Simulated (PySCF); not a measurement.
## A series of derivatives of C#C[SiH]1C=C[SiH2]O1

Parent skeleton `[CH:1]#[C:2][SiH:3]1[CH:4]=[CH:5][SiH2:6][O:7]1`; one hydrogen on atom 5 is replaced by X. Hydrogens on one atom are averaged.

- shielding tensors at PBE0/pcSseg-1 (GIAO)
- geometry from GFN2-xTB
- run in PySCF 2.14.0 with density-fitted response routines
- non-relativistic, equivalent nuclei averaged, gas phase, single conformer

Scale: 13C and 29Si and 1H against TMS; 17O vs H2O (reference shieldings calculated alike).

Q: Order these by the shift of O7, most shielded first.
A. X = CH2OCH3
B. X = propynyl
C. X = OSiH3
D. X = CH=NMe

A: C (30.6 ppm), D (33.2 ppm), A (35.2 ppm), B (38.2 ppm).

Q: Order these by the shift of C5, most shielded first.
A. X = N=CH2
B. X = CH=NMe
C. X = propynyl
D. X = CH2Cl
E. X = CH2OCH3
F. X = OSiH3

A: C (155.0 ppm), D (172.7 ppm), B (174.7 ppm), A (176.5 ppm), E (178.9 ppm), F (185.3 ppm).

Experimental scales use liquid or dissolved standards, which lie at an offset from isolated H2O (liquid H2O: subtract about 36 ppm).

Cost: 9 timed runs behind this (PBE0/pcSseg-1 NMR shielding; inputs of 16 to 20 atoms) took 30 to 94 s of wall time each (median 87 s), on one thread of Arm Neoverse N1 or Arm Neoverse V2. The hosts were shared with other jobs.
